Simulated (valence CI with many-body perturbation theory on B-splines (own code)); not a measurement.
# Lv101+: electric-dipole lines

Calculated by valence CI with perturbative core correlation (CI+MBPT): five valence electrons over a frozen Dirac-Fock core [Ne], radial functions for each j: 11 s, 11 p, 10 d, 8 f, 5 g, 2 h, with the one-electron correlation potential Σ1 (screened to all orders), the two-electron term Σ2, the three-electron term Σ3, Breit, model QED; selected single and double excitations, second order for the rest, scaled by the run's own slope (own B-spline code, finite nucleus).

The last digits are not significant, and no measured levels were compared; by estimate large intervals hold to a few tenths of a per cent, small ones and those within an open d or f shell to about a per cent. Among the levels kept, up to 4100 cm⁻¹ of a level comes from second order outside the variational space, and about a tenth of that is noise between levels of different J, which matters for small intervals. The start configuration was taken from a lighter ion of the sequence.

Lines 51 to 100 of 523 in falling wavelength, among levels below 667.04 Ry, chosen from the strongest by gf and those to the six lowest levels. Wavelengths and rates use the calculated energies. Electric multipoles are in the length gauge with retardation, E1 and E2 with the static RPA response of the core. Weak lines are less certain than strong ones. Lines between different terms over intervals too small for the method are left out, as are lines whose strength nearly cancels. The highest levels of a list are the least certain.

Levels are named by their leading jj configuration (3d3/2^4 stands for four electrons in 3d with j = 3/2), which in mixed levels can hold well under half, so a name can repeat and another be missing. Letters in brackets count levels of one name in rising energy.

| λ vac (nm) | Upper | Lower | A (s⁻¹) | log gf | Branch % |
| --- | --- | --- | --- | --- | --- |
| 1.171 | (3s^2 3p1/2 3p3/2 3d5/2) J=5/2 [a] | (3s^2 3p1/2 3p3/2^2) J=5/2 | 2.08e+12 | -0.59 | 65.9 |
| 1.169 | (3s^2 3p1/2 3d3/2 3d5/2) J=7/2 [a] | (3s^2 3p1/2 3p3/2 3d3/2) J=7/2 | 9.48e+11 | -0.81 | 11.6 |
| 1.168 | (3s 3p1/2^2 3d5/2^2) J=7/2 | (3s 3p1/2^2 3p3/2 3d5/2) J=5/2 [b] | 3.23e+12 | -0.28 | 36.8 |
| 1.167 | (3s 3p1/2 3p3/2^2 3d5/2) J=3/2 [b] | (3s 3p1/2 3p3/2^3) J=5/2 | 2.13e+12 | -0.76 | 2.3 |
| 1.166 | (3s 3p1/2^2 3d5/2^2) J=9/2 | (3s 3p1/2^2 3p3/2 3d5/2) J=7/2 [a] | 4.62e+12 | -0.03 | 56.5 |
| 1.165 | (3s^2 3p1/2 3d3/2 3d5/2) J=5/2 [b] | (3s^2 3p1/2 3p3/2 3d3/2) J=3/2 [b] | 4.04e+12 | -0.31 | 0.8 |
| 1.165 | (3s 3p1/2^2 3d5/2^2) J=3/2 | (3s 3p1/2^2 3p3/2 3d5/2) J=3/2 [b] | 1.28e+12 | -0.98 | 13.5 |
| 1.161 | (3s 3p1/2^2 3d5/2^2) J=3/2 | (3s 3p1/2^2 3p3/2 3d5/2) J=1/2 | 1.90e+12 | -0.81 | 20.0 |
| 1.161 | (3s^2 3p3/2 3d3/2 3d5/2) J=5/2 [a] | (3s^2 3p3/2^2 3d3/2) J=5/2 | 1.81e+12 | -0.66 | 0.6 |
| 1.161 | (3s^2 3p1/2 3p3/2 3d5/2) J=3/2 [a] | (3s^2 3p1/2 3p3/2^2) J=3/2 | 2.69e+12 | -0.66 | 76.3 |
| 1.158 | (3s^2 3p1/2 3d5/2^2) J=5/2 | (3s^2 3p1/2 3p3/2 3d5/2) J=7/2 [b] | 1.15e+12 | -0.86 | 12.5 |
| 1.157 | (3s 3p1/2^2 3d3/2 3d5/2) J=5/2 [b] | (3s 3p1/2^2 3p3/2 3d3/2) J=3/2 [b] | 2.03e+12 | -0.61 | 42.5 |
| 1.154 | (3s 3p1/2^2 3d3/2 3d5/2) J=7/2 [b] | (3s 3p1/2^2 3p3/2 3d3/2) J=5/2 [b] | 2.10e+12 | -0.47 | 44.2 |
| 1.154 | (3s^2 3p1/2 3p3/2 3d5/2) J=5/2 [a] | (3s^2 3p1/2 3p3/2^2) J=3/2 | 8.46e+11 | -0.99 | 26.8 |
| 1.154 | (3s^2 3p3/2 3d3/2 3d5/2) J=7/2 [b] | (3s^2 3p3/2^2 3d3/2) J=7/2 | 2.99e+12 | -0.32 | 1.2 |
| 1.153 | (3s 3p1/2 3p3/2^2 3d5/2) J=5/2 [a] | (3s 3p1/2 3p3/2^3) J=3/2 [a] | 9.30e+11 | -0.95 | 1.3 |
| 1.153 | (3s 3p1/2^2 3p3/2 3d5/2) J=5/2 [a] | (3s 3p1/2^2 3p3/2^2) J=5/2 | 2.94e+12 | -0.45 | 11.3 |
| 1.152 | (3s^2 3p3/2 3d3/2 3d5/2) J=3/2 [b] | (3s^2 3p3/2^2 3d3/2) J=3/2 [b] | 3.65e+12 | -0.54 | 1.2 |
| 1.152 | (3s 3p1/2^2 3d3/2 3d5/2) J=1/2 | (3s 3p1/2^2 3p3/2 3d3/2) J=1/2 [b] | 2.88e+12 | -0.94 | 56.0 |
| 1.150 | (3s^2 3p1/2^2 3d5/2) J=5/2 | (3s^2 3p1/2^2 3p3/2) J=3/2 | 4.29e+12 | -0.29 | 100.0 |
| 1.150 | (3s^2 3p1/2 3p3/2 3d5/2) J=3/2 [b] | (3s^2 3p1/2 3p3/2^2) J=1/2 | 4.15e+12 | -0.48 | 81.6 |
| 1.149 | (3s^2 3p1/2 3d3/2 3d5/2) J=5/2 [a] | (3s^2 3p1/2 3p3/2 3d3/2) J=3/2 [a] | 3.10e+12 | -0.43 | 11.1 |
| 1.149 | (3s^2 3p1/2 3d3/2 3d5/2) J=7/2 [a] | (3s^2 3p1/2 3p3/2 3d3/2) J=5/2 [a] | 3.42e+12 | -0.27 | 41.9 |
| 1.148 | (3s 3p1/2 3p3/2^2 3d5/2) J=1/2 [c] | (3s 3p1/2 3p3/2^3) J=1/2 | 3.01e+12 | -0.92 | 2.5 |
| 1.147 | (3s^2 3p1/2 3p3/2 3d5/2) J=1/2 | (3s^2 3p1/2 3p3/2^2) J=1/2 | 4.82e+12 | -0.72 | 80.0 |
| 1.146 | (3s^2 3p1/2 3d3/2 3d5/2) J=9/2 | (3s^2 3p1/2 3p3/2 3d3/2) J=7/2 | 4.32e+12 | -0.07 | 98.9 |
| 1.146 | (3s 3p1/2^2 3d3/2 3d5/2) J=7/2 [a] | (3s 3p1/2^2 3p3/2 3d3/2) J=5/2 [a] | 3.49e+12 | -0.26 | 82.6 |
| 1.146 | (3s 3p1/2^2 3d5/2^2) J=5/2 | (3s 3p1/2^2 3p3/2 3d5/2) J=3/2 [a] | 9.88e+11 | -0.93 | 10.9 |
| 1.145 | (3s^2 3p1/2 3p3/2 3d5/2) J=5/2 [b] | (3s^2 3p1/2 3p3/2^2) J=5/2 | 1.24e+12 | -0.84 | 15.3 |
| 1.145 | (3s 3p1/2^2 3p3/2 3d5/2) J=1/2 | (3s 3p1/2^2 3p3/2^2) J=1/2 | 3.90e+12 | -0.81 | 73.5 |
| 1.144 | (3s 3p1/2^2 3d5/2^2) J=7/2 | (3s 3p1/2^2 3p3/2 3d5/2) J=7/2 [b] | 1.97e+12 | -0.51 | 22.5 |
| 1.143 | (3s 3p1/2 3p3/2^2 3d5/2) J=3/2 [d] | (3s 3p1/2 3p3/2^3) J=3/2 [b] | 4.65e+12 | -0.44 | 2.2 |
| 1.142 | (3s 3p1/2^2 3d3/2 3d5/2) J=5/2 [a] | (3s 3p1/2^2 3p3/2 3d3/2) J=3/2 [a] | 3.45e+12 | -0.39 | 79.0 |
| 1.142 | (3s 3p1/2^2 3p3/2 3d5/2) J=3/2 [b] | (3s 3p1/2^2 3p3/2^2) J=1/2 | 3.29e+12 | -0.59 | 5.1 |
| 1.142 | (3s^2 3p1/2 3d3/2 3d5/2) J=3/2 [a] | (3s^2 3p1/2 3p3/2 3d3/2) J=3/2 [a] | 2.43e+12 | -0.72 | 23.5 |
| 1.141 | (3s^2 3p1/2 3d3/2 3d5/2) J=3/2 [a] | (3s^2 3p1/2 3p3/2 3d3/2) J=1/2 [a] | 1.51e+12 | -0.93 | 14.6 |
| 1.141 | (3s 3p1/2 3p3/2^2 3d5/2) J=3/2 [a] | (3s 3p1/2 3p3/2^3) J=3/2 [a] | 3.79e+12 | -0.53 | 4.5 |
| 1.140 | (3s^2 3p1/2 3d3/2 3d5/2) J=3/2 [b] | (3s^2 3p1/2 3p3/2 3d3/2) J=1/2 [b] | 3.22e+12 | -0.60 | 0.7 |
| 1.140 | (3s 3p1/2^2 3p3/2 3d5/2) J=7/2 [a] | (3s 3p1/2^2 3p3/2^2) J=5/2 | 4.79e+12 | -0.13 | 63.7 |
| 1.139 | (3s^2 3p3/2 3d3/2 3d5/2) J=1/2 [b] | (3s^2 3p3/2^2 3d3/2) J=3/2 [b] | 4.35e+12 | -0.77 | 1.7 |
| 1.139 | (3s 3p1/2^2 3d3/2 3d5/2) J=3/2 [b] | (3s 3p1/2^2 3p3/2 3d3/2) J=3/2 [b] | 2.16e+12 | -0.77 | 44.0 |
| 1.139 | (3s 3p1/2 3p3/2^2 3d5/2) J=5/2 [d] | (3s 3p1/2 3p3/2^3) J=5/2 | 4.46e+12 | -0.28 | 6.1 |
| 1.138 | (3s^2 3p1/2 3d3/2 3d5/2) J=5/2 [a] | (3s^2 3p1/2 3p3/2 3d3/2) J=5/2 [a] | 1.47e+12 | -0.77 | 5.2 |
| 1.138 | (3s 3p1/2 3p3/2^2 3d5/2) J=5/2 [b] | (3s 3p1/2 3p3/2^3) J=3/2 [a] | 4.06e+12 | -0.33 | 4.4 |
| 1.137 | (3s 3p1/2^2 3p3/2 3d5/2) J=5/2 [b] | (3s 3p1/2^2 3p3/2^2) J=3/2 | 5.17e+12 | -0.22 | 22.9 |
| 1.137 | (3s^2 3p3/2 3d3/2 3d5/2) J=5/2 [d] | (3s^2 3p3/2^2 3d3/2) J=3/2 [b] | 3.96e+12 | -0.34 | 1.1 |
| 1.137 | (3s 3p1/2^2 3d3/2 3d5/2) J=9/2 | (3s 3p1/2^2 3p3/2 3d3/2) J=7/2 | 4.25e+12 | -0.08 | 94.0 |
| 1.136 | (3s^2 3p3/2^2 3d5/2) J=3/2 | (3s^2 3p3/2^3) J=3/2 | 6.58e+12 | -0.29 | 74.6 |
| 1.136 | (3s^2 3p1/2 3p3/2 3d5/2) J=7/2 [b] | (3s^2 3p1/2 3p3/2^2) J=5/2 | 7.12e+12 | 0.04 | 99.0 |
| 1.135 | (3s^2 3p3/2 3d3/2 3d5/2) J=5/2 [c] | (3s^2 3p3/2^2 3d3/2) J=3/2 [a] | 5.30e+12 | -0.21 | 1.2 |

Timing: the run behind this took 2.7 min of wall time on one thread of Arm Neoverse V2. The host was shared with other jobs.
